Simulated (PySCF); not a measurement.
## Two-component Hartree-Fock for Sg⁷⁷⁺ (seaborgium, charge +77)

Start: [Ar] 3d10 4s1; 4s1/2 filled at m_j = +1/2. Calculated with PySCF 2.14 in an uncontracted even-tempered set (15 s from 17 bohr⁻², ratio 2.8; 14 p from 22 bohr⁻², ratio 2.8; 8 d from 40 bohr⁻², ratio 2.8; 4 f from 86 bohr⁻², ratio 3): generalised Hartree-Fock with the X2C-1e Hamiltonian and a Gaussian nucleus; one run each with spin-orbit coupling (SO) switched off, then screened by Boettger's factors.

```json
{"spinor shell": "1s1/2", "electrons": "2", "ε, spin-free (eV)": "-171641.5", "ε, screened SO (eV)": "-171447.8", "weight of nominal j (screened SO)": "1.000", "rms radius, screened SO (bohr)": "0.0120"}
{"spinor shell": "2s1/2", "electrons": "2", "ε, spin-free (eV)": "-38625.8", "ε, screened SO (eV)": "-38567.0", "weight of nominal j (screened SO)": "1.000", "rms radius, screened SO (bohr)": "0.0490"}
{"spinor shell": "2p1/2", "electrons": "2", "ε, spin-free (eV)": "-31465.6", "ε, screened SO (eV)": "-37573.5", "weight of nominal j (screened SO)": "1.000", "rms radius, screened SO (bohr)": "0.0404"}
{"spinor shell": "2p3/2", "electrons": "4", "ε, spin-free (eV)": "-31465.6", "ε, screened SO (eV)": "-29579.6", "weight of nominal j (screened SO)": "1.000", "rms radius, screened SO (bohr)": "0.0519"}
{"spinor shell": "3s1/2", "electrons": "2", "ε, spin-free (eV)": "-14030.4", "ε, screened SO (eV)": "-14014.1", "weight of nominal j (screened SO)": "1.000", "rms radius, screened SO (bohr)": "0.125"}
{"spinor shell": "3p1/2", "electrons": "2", "ε, spin-free (eV)": "-12053.4", "ε, screened SO (eV)": "-13577.5", "weight of nominal j (screened SO)": "1.000", "rms radius, screened SO (bohr)": "0.117"}
{"spinor shell": "3p3/2", "electrons": "4", "ε, spin-free (eV)": "-12053.4", "ε, screened SO (eV)": "-11564.4", "weight of nominal j (screened SO)": "1.000", "rms radius, screened SO (bohr)": "0.138"}
{"spinor shell": "3d3/2", "electrons": "4", "ε, spin-free (eV)": "-10716.2", "ε, screened SO (eV)": "-10940.6", "weight of nominal j (screened SO)": "1.000", "rms radius, screened SO (bohr)": "0.118"}
{"spinor shell": "3d5/2", "electrons": "6", "ε, spin-free (eV)": "-10716.2", "ε, screened SO (eV)": "-10564.8", "weight of nominal j (screened SO)": "1.000", "rms radius, screened SO (bohr)": "0.123"}
{"spinor shell": "4s1/2", "electrons": "1", "ε, spin-free (eV)": "-6907.9", "ε, screened SO (eV)": "-6904.1", "weight of nominal j (screened SO)": "1.000", "rms radius, screened SO (bohr)": "0.257"}
```

```csv
quantity,spin-free,screened SO
E (hartree),-34481.17553,-34707.74669
M_J,1/2,1/2
⟨J²⟩,0.750,0.750
⟨L²⟩,0.000,0.348
⟨S²⟩,0.750,1.098
```

Each row is a mean over spinors that exchange with the open shell spreads, by up to 12.221 eV (1s1/2).

Breit and QED terms are absent; they matter most for the inner s and p1/2 levels.

Densities and radii are taken from the X2C orbitals without a picture-change correction, which distorts them close to the nucleus.

Without spin-orbit coupling the j labels of p, d and f shells carry no meaning; the spin-free column gives the mean over the occupied spinors of each nl shell.
